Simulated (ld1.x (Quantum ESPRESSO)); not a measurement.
Transferability test, ultrasoft potential for At (Z = 85)

* Element: At
* Generator: ld1.x (Quantum ESPRESSO) 7.5
* Type: ultrasoft
* Functional: PBE
* Relativity: scalar-relativistic
* Frozen core: [Xe] 4f14 5d10
* Valence charge: 7
* Reference configuration: 6s2 6p4.5 (charge +0.5)
* Partial waves: 6s (bound): rcut 1.50, rcutus 1.65 bohr; 6s channel at -1.15 Ry: rcut 1.50, rcutus 1.65 bohr; 6p (bound): rcut 2.25, rcutus 2.35 bohr; 6p channel at 1.65 Ry: rcut 2.25, rcutus 2.35 bohr; 6d channel at -0.05 Ry: rc 1.90 bohr
* Local potential: the d channel
* Core correction: none
* Augmentation charge: PSQ, inside the norm-conserving radii

Energies are relative to the spin-unpolarised reference configuration 6s2 6p4.5; without spin polarisation the order of configurations can differ from experiment. Not all tests gave a result: test run stopped at test 5 of 7 (negative rho).

Its overlap operator is not positive definite in a basis up to 400 Ry (lowest eigenvalue s -1.80, p -11.51), so the file is unfit for use: the generalised eigenproblem breaks down once the basis is large enough, and its test numbers describe a broken file.

| valence configuration | charge | ΔE all-electron (eV) | error AE − PS (meV) |
| --- | --- | --- | --- |
| 6s2 6p5 | 0 | -4.267 | +1.5 |
| 6s2 6p4 | +1 | 6.218 | -5.3 |
| 6s2 6p3 | +2 | 24.920 | -26 |
| 6s2 6p5.3 | -0.3 | -5.942 | +1.3 |

The ghost test of this file was not conclusive.

The run behind this took 1.3 s (wall time) on one thread (processor not recorded).
